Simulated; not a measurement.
Diatomic AsF, multiplicity 3 (the spin of the measured ground state). No spin–orbit coupling. As is treated without relativity.

D_e counts from the fitted minimum to each atom's lowest state at the same level, without counterpoise.

Correlated levels freeze the inner cores; with def2 sets outer-core shells near the valence are correlated too.

The values were computed with an electronic-structure code (Gaussian orbitals). Each number belongs to the level named beside it.

PBE/def2-TZVPP gives 106.63 kcal/mol for the bond energy D_e.

### Question
How do the other levels lie against it? Give each less PBE: r2SCAN/def2-TZVPP, PBE0/def2-TZVPP, wB97M-V/def2-TZVPP, B2PLYP/def2-TZVPP, CCSD(T)/def2-QZVPP.

### Answer
r2SCAN/def2-TZVPP -6.67; PBE0/def2-TZVPP -9.84; wB97M-V/def2-TZVPP -7.59; B2PLYP/def2-TZVPP -8.51; CCSD(T)/def2-QZVPP -11.18 kcal/mol. 0 of 5 lie above PBE; the widest gap is to CCSD(T)/def2-QZVPP.

The program is a code for electronic structure.
